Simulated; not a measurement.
Basis sets compared for OsCpCl(PF3)2 (C5H5ClF6OsP2). The state is a singlet with charge 0. Geometry PBE-D4/def2-SVP. The program on 6 threads of Intel Xeon on a shared host; times are rough, and most runs start from earlier orbitals.

```csv
atom,x (Å),y (Å),z (Å)
Os1,0.314,0.185,-0.135
C2,0.619,-2.064,-0.150
C3,-0.737,-1.720,0.244
C4,-0.667,-0.970,1.471
C5,0.734,-0.849,1.842
C6,1.503,-1.513,0.832
H7,0.912,-2.642,-1.034
H8,-1.654,-2.027,-0.272
H9,-1.523,-0.603,2.049
H10,1.133,-0.343,2.728
H11,2.598,-1.526,0.777
Cl12,2.417,1.186,-0.812
P13,-0.342,2.176,0.542
F14,0.437,2.875,1.760
F15,-1.822,2.306,1.163
F16,-0.404,3.431,-0.452
P17,-0.598,0.490,-2.112
F18,0.106,1.251,-3.332
F19,-2.028,1.222,-2.219
F20,-0.998,-0.866,-2.889
```

In the def2 sets Os takes a core potential; there is no spin–orbit coupling.

Binding counts from free atoms (Os quintet, C triplet, H doublet, Cl doublet, P quartet, F doublet) in the same basis, without a counterpoise term.

```
           level  functions  energy (Eh)  HOMO (eV)  LUMO (eV)  binding per atom (eV)  wall time
 PBE-D4/def2-SVP        265   -2024.3257      -5.31      -2.41                   4.73       10 s
PBE0-D4/def2-SVP        265   -2024.3611      -6.59      -1.55                   4.54       17 s
```

**Question.** Estimate the rows for PBE-D4/def2-TZVP, PBE0-D4/def2-TZVP.

**Answer.** 
```tsv
level	functions	energy (Eh)	HOMO (eV)	LUMO (eV)	binding per atom (eV)	wall time
PBE-D4/def2-TZVP	522	-2025.7421	-5.47	-2.54	4.75	24 s
PBE0-D4/def2-TZVP	522	-2025.7737	-6.65	-1.58	4.58	63 s
```
